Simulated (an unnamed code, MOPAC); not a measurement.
B13P13H30 nanodot, neutral singlet in the gas phase. 

Cartesian coordinates (Å):
```xyz
56

B     -0.5638    -0.5638    -0.5638
P      0.5912     0.5912     0.5912
P     -1.6703    -1.6703     0.6227
P     -1.6703     0.6227    -1.6703
B     -0.5757     1.7220     1.7220
P      0.6226    -1.6704    -1.6704
B      1.7219    -0.5758     1.7220
B      1.7219     1.7220    -0.5758
B     -2.8531    -0.5780     1.7490
B     -2.8531     1.7490    -0.5780
P     -1.6505     0.5315     2.8454
P     -1.6505     2.8454     0.5315
B     -0.5781    -2.8532     1.7489
B     -0.5780     1.7489    -2.8532
P      0.5315    -1.6506     2.8454
P      0.5315     2.8454    -1.6506
B      1.7489    -2.8532    -0.5780
B      1.7489    -0.5780    -2.8532
P      2.8452    -1.6506     0.5315
P      2.8452     0.5315    -1.6506
P     -3.8881     0.5811     0.5811
B     -0.5874    -0.5874     4.0497
B     -0.5874     4.0497    -0.5874
P      0.5812    -3.8884     0.5813
P      0.5812     0.5813    -3.8884
B      4.0495    -0.5874    -0.5874
H     -2.4984    -2.4981    -0.2099
H     -2.4984    -0.2099    -2.4981
H      0.1506     2.4169     2.4169
H     -0.2098    -2.4984    -2.4984
H      2.4170     0.1504     2.4169
H      2.4170     2.4169     0.1504
H     -3.5699    -1.2965     2.4265
H     -3.5699     2.4265    -1.2965
H     -2.5214     1.3491     3.6363
H     -2.5214     3.6363     1.3490
H     -1.2969    -3.5698     2.4264
H     -1.2969     2.4264    -3.5698
H      1.3491    -2.5215     3.6362
H      1.3491     3.6362    -2.5215
H      2.4265    -3.5699    -1.2966
H      2.4265    -1.2966    -3.5699
H      3.6361    -2.5215     1.3490
H      3.6361     1.3490    -2.5215
H     -4.8358    -0.1784    -0.1784
H     -4.7877     1.3667     1.3667
H      0.1387     0.1386     4.7162
H     -1.3313    -1.3311     4.6763
H      0.1387     4.7162     0.1386
H     -1.3313     4.6763    -1.3311
H     -0.1781    -4.8364    -0.1780
H      1.3670    -4.7876     1.3670
H     -0.1781    -0.1781    -4.8364
H      1.3670     1.3670    -4.7876
H      4.7161     0.1386     0.1386
H      4.6761    -1.3313    -1.3312
```
Charge 0, multiplicity 1.

All levels are single points at this geometry (PBE-D3(BJ)/def2-SVP); Pople sets use spherical d functions. Orbital energies aren't observables, and empty levels follow the basis.

PBE-D3(BJ)/def2-SVP in the unnamed code gives gap (eV) = 4.24.

Problem. Estimate the gap (eV) from each of these levels: PBE0-D3(BJ)/def2-SVP in the unnamed code; AM1 in MOPAC; PM3 in MOPAC; PM6 in MOPAC; PM7 in MOPAC.

Solution. 
```
level                           gap (eV)
------------------------------  --------
PBE0-D3(BJ)/def2-SVP in unnamed     6.07
AM1 in MOPAC                        7.40
PM3 in MOPAC                        8.67
PM6 in MOPAC                        9.41
PM7 in MOPAC                        9.29
```
